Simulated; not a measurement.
`CB[SiH2][SiH2]F` + `O[SiH2][SiH3]` → `CBO[SiH2][SiH3]` + `F[SiH2][SiH3]`  (cleavage of the B–Si bond)

Program: an electronic-structure code. Geometries: PBE0-D4/def2-TZVP. ΔE: electronic, gas phase. CBS: MP2 limit from def2 TZ/QZ plus the TZ coupled-cluster correction, frozen cores. DFT in def2-TZVPP. HSE06 is defined as in plane-wave codes. One conformer a species, not always the lowest.

`CB[SiH2][SiH2]F`:

Cartesian coordinates in Å:
```
C 1.395 0.202 1.682
B 1.264 -0.445 0.277
Si 0.225 0.398 -1.224
Si -2.004 -0.246 -0.859
F -2.974 0.395 -1.968
H 0.645 -0.322 2.299
H 1.178 1.268 1.749
H 2.352 -0.016 2.166
H 1.701 -1.550 0.113
H 0.614 -0.073 -2.583
H 0.252 1.889 -1.200
H -2.167 -1.723 -0.925
H -2.479 0.223 0.471
```

`O[SiH2][SiH3]`:

Cartesian coordinates in Å:
```
O 0.440 -1.219 1.616
Si 0.282 -0.986 -0.014
Si -0.536 1.151 -0.538
H 1.014 -0.620 2.096
H 1.585 -1.179 -0.717
H -0.661 -2.035 -0.474
H -0.606 1.322 -2.015
H 0.374 2.197 0.011
H -1.892 1.369 0.035
```

`CBO[SiH2][SiH3]`:

```xyz
14

C     0.684    1.943   -0.224
B     0.048    1.169   -1.426
O    -0.744    0.077   -1.284
Si   -1.308   -0.771    0.026
Si    0.405   -2.023    1.022
H     0.397    1.590    0.769
H     0.443    3.009   -0.296
H     1.777    1.890   -0.302
H     0.256    1.521   -2.558
H    -1.910    0.157    1.024
H    -2.378   -1.666   -0.483
H     1.472   -1.126    1.541
H     1.009   -2.960    0.036
H    -0.153   -2.810    2.155
```

`F[SiH2][SiH3]`:

```xyz
8

F    -0.521    2.146    0.515
Si   -0.631    0.863   -0.445
Si    0.638   -0.899    0.434
H    -2.068    0.495   -0.545
H    -0.141    1.261   -1.791
H     2.072   -0.518    0.529
H     0.507   -2.067   -0.479
H     0.143   -1.281    1.783
```

| level | ΔE (kJ/mol) | difference from CCSD(T)/CBS |
| --- | --- | --- |
| BLYP-D4 | -154.8 | -0.7 |
| PBE0-D4 | -145.3 | 8.8 |
| r2SCANh-D4 | -151.3 | 2.8 |
| r2SCAN0-D4 | -153.1 | 1.0 |
| CAM-B3LYP-D4 | -164.4 | -10.3 |
| ωB97X-V | -155.1 | -1.0 |
| ωB97M-V | -157.9 | -3.8 |
| B2PLYP | -158.8 | -4.7 |
| PBE | -138.5 | 15.6 |
| HSE06 | -143.8 | 10.3 |
| BHLYP | -164.0 | -9.9 |
| LC-ωPBE | -150.2 | 3.9 |
| MP2/def2-SVP | -179.7 | -25.6 |
| CCSD/def2-TZVPP | -157.8 | -3.7 |
| MP2/def2-QZVPP | -158.7 | -4.6 |
| HF/CBS(def2) | -172.9 | -18.8 |
| CCSD(T)/CBS | -154.1 | 0 |

(1) What do rigid-rotor, harmonic-oscillator terms from PBE0-D4/def2-TZVP frequencies (298.15 K, 1 bar) make of the CCSD(T)/CBS value? (An estimate is asked.)

Largest T1 diagnostic among the species: 0.013.

Results:

(1) The program gave: ΔZPE = -1.3 kJ/mol, ΔH = -156.9 kJ/mol, ΔS = -12 J/(mol·K), ΔG = -153.2 kJ/mol. Modes under 50 cm⁻¹ make the entropy rough.

At CCSD(T), def2-SVP lies −22.7 kJ/mol from the extrapolated value and def2-TZVPP −2.2 kJ/mol. From PBE to PBE0 (25 % exact exchange), in def2-TZVPP and without D4, ΔE moves by −5.5 kJ/mol.

CCSD(T)/CBS has its own doubt, a few kJ/mol and more with outer-core shells, so smaller differences from it don't rank the levels.

Wall-clock times of runs on species here (8 to 14 atoms): BLYP-D4/def2-TZVPP single point (4 runs), 1.1 to 3.2 s each on 2 to 4 threads; LC-wPBE/def2-TZVPP single point (2 runs), 3.1 to 3.9 s each on 4 threads; r2SCAN0-D4/def2-TZVPP single point (4 runs), 2.2 to 8.5 s each on 2 to 4 threads; wB97X-V/def2-TZVPP single point (4 runs), 3.8 to 13 s each on 2 to 4 threads; MP2/def2-QZVPP single point (4 runs), 8.5 to 51 s each on 2 to 4 threads; PBE0-D4/def2-TZVP vibrational analysis (4 runs), 40 s to 4.1 min each on 2 to 4 threads. They ran on various AMD EPYC and Arm Neoverse processors (where recorded). Some hosts were shared, and the program was a development build.
